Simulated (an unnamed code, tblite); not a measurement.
Removing and adding an electron: B(NHMe2)H3 (C₂H₁₀BN). The state is a singlet with charge 0. Geometry: PBE0-D4/def2-SVP. The unnamed code, gas phase; energy differences of separate SCF runs; the oxidised species was run as a doublet alone; the reduced species was run as a doublet alone.

```
atom   x (Å)   y (Å)   z (Å)
  B1   1.104  -0.466  -0.928
  N2   0.024   0.378  -0.044
  C3   0.235   0.193   1.396
  C4  -1.356   0.081  -0.441
  H5   0.215   1.356  -0.269
  H6   1.265   0.476   1.643
  H7   0.106  -0.872   1.630
  H8  -0.476   0.792   1.986
  H9  -2.078   0.682   0.134
 H10  -1.468   0.279  -1.514
 H11  -1.543  -0.987  -0.268
 H12   2.209  -0.088  -0.552
 H13   0.875  -0.175  -2.097
 H14   0.889  -1.647  -0.676
```

The xTB rows come from tblite. HOMO above LUMO, or a gap near zero within one spin, warns that the state may not be the lowest or that an electron is smeared out.

```
               level  −HOMO (eV)  vertical IE (eV)  −LUMO (eV)  vertical EA (eV)  HOMO–LUMO gap (eV)  IE − EA (eV)                                     remarks
            GFN1-xTB       10.82             14.49        4.14              1.05                6.68         13.45                                           –
    PBE-D4/def2-TZVP        6.33              9.97        0.40                 –                5.93             –  gap within one spin near zero (+1 doublet)
 r2SCAN-D4/def2-TZVP        6.63             10.03       -0.25                 –                6.87             –                                           –
r2SCAN-D4/def2-TZVPD        6.63                 –        0.13             -0.80                6.51             –                HOMO above zero (-1 doublet)
```

Task: Estimate the rows for GFN2-xTB, PBE-D4/def2-TZVPD, PBE0-D4/def2-TZVP, PBE0-D4/def2-TZVPD.

Result: 
```json
{"level": "GFN2-xTB", "−HOMO (eV)": "9.77", "vertical IE (eV)": "13.24", "−LUMO (eV)": "0.54", "vertical EA (eV)": "-2.69", "HOMO–LUMO gap (eV)": "9.23", "IE − EA (eV)": "15.94", "remarks": "–"}
{"level": "PBE-D4/def2-TZVPD", "−HOMO (eV)": "6.34", "vertical IE (eV)": "–", "−LUMO (eV)": "0.83", "vertical EA (eV)": "-0.63", "HOMO–LUMO gap (eV)": "5.51", "IE − EA (eV)": "–", "remarks": "HOMO above zero (-1 doublet)"}
{"level": "PBE0-D4/def2-TZVP", "−HOMO (eV)": "7.67", "vertical IE (eV)": "10.16", "−LUMO (eV)": "-0.45", "vertical EA (eV)": "–", "HOMO–LUMO gap (eV)": "8.12", "IE − EA (eV)": "–", "remarks": "–"}
{"level": "PBE0-D4/def2-TZVPD", "−HOMO (eV)": "7.68", "vertical IE (eV)": "–", "−LUMO (eV)": "0.16", "vertical EA (eV)": "-0.77", "HOMO–LUMO gap (eV)": "7.52", "IE − EA (eV)": "–", "remarks": "HOMO above zero (-1 doublet)"}
```

   A HOMO above zero means that the electron is unbound at that level or that self-interaction error raises the level; the energy of removing that electron tells which. Raw xTB energy differences between charge states are shifted by several eV; the methods need an empirical correction for them. A negative affinity means that the extra electron isn't bound; its size then hangs on the basis.

Wall-clock times with 14 atoms in the input: PBE-D4/def2-TZVP single point in the unnamed code (2 runs), 1.4 to 3.1 s each on 4 threads; PBE0-D4/def2-TZVP single point in the unnamed code (2 runs), 1.6 to 7 s each on 4 threads; r2SCAN-D4/def2-TZVP single point in the unnamed code (2 runs), 3.2 to 6 s each on 4 threads; PBE-D4/def2-TZVPD single point in the unnamed code (2 runs), 2.2 to 18 s each on 4 threads; PBE0-D4/def2-TZVPD single point in the unnamed code (2 runs), 2.6 to 18 s each on 4 threads; r2SCAN-D4/def2-TZVPD single point in the unnamed code (2 runs), 3.8 to 17 s each on 4 threads. They ran on Arm Neoverse V1. The times give a sense of scale, and aren't a controlled comparison. The hosts were shared with other jobs. The unnamed code was a development build.
